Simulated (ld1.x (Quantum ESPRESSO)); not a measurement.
osmium (Os): TM pseudisation with BP86, scalar-relativistic reference atom.

- Element: Os
- Generator: ld1.x (Quantum ESPRESSO) 7.5
- Type: norm-conserving Troullier–Martins (Kleinman–Bylander form)
- Functional: BP86
- Relativity: scalar-relativistic
- Frozen core: [Kr] 4d10 4f14
- Valence charge: 16
- Reference configuration: 5s2 5p6 5d6 6s0 6p0 (charge +2)
- Partial waves: 5s (bound): rc 1.35 bohr; 5p (bound): rc 2.00 bohr; 5d (bound): rc 2.40 bohr
- Local potential: the d channel
- Core correction: a·sin(br)/r model core, default radius (core density twice the valence density)

All-electron outer shells of the reference configuration (BP86, scalar-relativistic, ld1.x):

```json
{"shell": "5s", "level (eV)": "-108.87", "outermost node (bohr)": "0.51", "outermost maximum (bohr)": "0.91"}
{"shell": "4f", "level (eV)": "-69.27", "outermost node (bohr)": "–", "outermost maximum (bohr)": "0.40"}
{"shell": "5p", "level (eV)": "-68.16", "outermost node (bohr)": "0.55", "outermost maximum (bohr)": "1.03"}
{"shell": "5d", "level (eV)": "-23.06", "outermost node (bohr)": "0.60", "outermost maximum (bohr)": "1.34"}
{"shell": "6s", "level (eV)": "-20.92", "outermost node (bohr)": "1.20", "outermost maximum (bohr)": "2.33"}
{"shell": "6p", "level (eV)": "-13.69", "outermost node (bohr)": "1.41", "outermost maximum (bohr)": "2.88"}
```

(1) Estimate the cutoffs (Ry, on a coarse ladder) from which the occupation-weighted sum of valence levels, in a spherical-Bessel basis at the reference potential, stays within 10 and 1 mRy of its value at 400 Ry.

(2) Does the potential have ghost states?

(3) Which valence shell sets the plane-wave cutoff?

Answers

(1) 90 Ry and 160 Ry.

(2) Ghost state, extra bound levels that the all-electron valence spectrum of the same l lacks: s at -677.3 eV. A true bound ghost makes a file unfit for plane-wave use.

(3) 5s: its level needs 140 Ry to come within 1 mRy, against 35 Ry for 5d.

Its largest configuration-test error is +789 meV (5s2 5p6 5d6 6s0 6p2). 3 of 7 tests not solved or not reliable. Not counted: 5s2 5p6 5d6 6s2 6p0 (solver errors, printed error -2364 eV); 5s2 5p6 5d6 6s1 6p0 (solver errors, printed error -1.0 eV); 5s1 5p6 5d6 6s2 6p0 (solver errors, printed error -16.4 eV).

Cost: the calculation behind this took 2.5 s on one thread (processor not recorded).
